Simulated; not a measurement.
Reaction (cleavage of the Al–Zn bond): `[F][Al]([F])[Zn][O][SiH3]` + `BS` → `B[S][Al]([F])[F]` + `[SiH3][O][ZnH]`

Computed with an electronic-structure code on PBE0-D4/def2-TZVP structures; ΔE is electronic, products minus reactants. CCSD(T)/CBS adds triple-zeta CCSD(T) − MP2 to the extrapolated MP2 energy (def2 sets, frozen cores). This one scheme is used for every species. Functionals use def2-TZVPP. HSE06 is defined as in plane-wave codes. Scalar relativity is left out up to krypton. Each species was taken in one conformer, which may not be the lowest. Close contacts that the SMILES don't draw, and that count in the energies: H···Al 1.92 Å in `B[S][Al]([F])[F]`.

Question: Is it downhill or uphill in electronic energy at CCSD(T)/CBS, and by how much? (Estimate.)

Answer: the program gave: Downhill: ΔE = -56.6 kJ/mol.

Question: What do these levels give: B97M-V, PBE0-D4, r2SCAN0-D4, PBE-QIDH, PBE, revPBE, r2SCANh, HSE06, HF/def2-SVP, CCSD/def2-SVP, CCSD(T)/def2-TZVPP, HF/CBS(def2)? (Best estimate.)

Answer: the program gave: B97M-V -65.7, PBE0-D4 -54.4, r2SCAN0-D4 -64.3, PBE-QIDH -60.8, PBE -46.2, revPBE -41.4, r2SCANh -64.2, HSE06 -51.1, HF/def2-SVP -34.6, CCSD/def2-SVP -56.1, CCSD(T)/def2-TZVPP -58.1, HF/CBS(def2) -33.9 kJ/mol.

Largest T1 diagnostic among the species: 0.016.

At CCSD(T), def2-SVP lies −3.1 kJ/mol from the extrapolated value and def2-TZVPP −1.6 kJ/mol. In def2-TZVPP, CCSD(T) changes the Hartree–Fock value by −23.7 kJ/mol (the triples alone add −4.3 kJ/mol) and MP2 changes it by −32.4 kJ/mol.

Wall times of runs on species here (5 to 9 atoms): PBE0-D4/def2-TZVPP single point (4 runs), 0.55 to 3.6 s each on 2 to 4 threads, plus one NVIDIA H100 GPU for one of the runs; PBE0-D4/def2-TZVP vibrational analysis (4 runs), 8 s to 2.1 min each on 2 to 4 threads, plus one NVIDIA H100 GPU for one of the runs. They ran on AMD EPYC 7R13 or Intel Xeon Platinum 8375C (where recorded). Some hosts and some GPUs were shared, so the times are rough. The program was a development build.
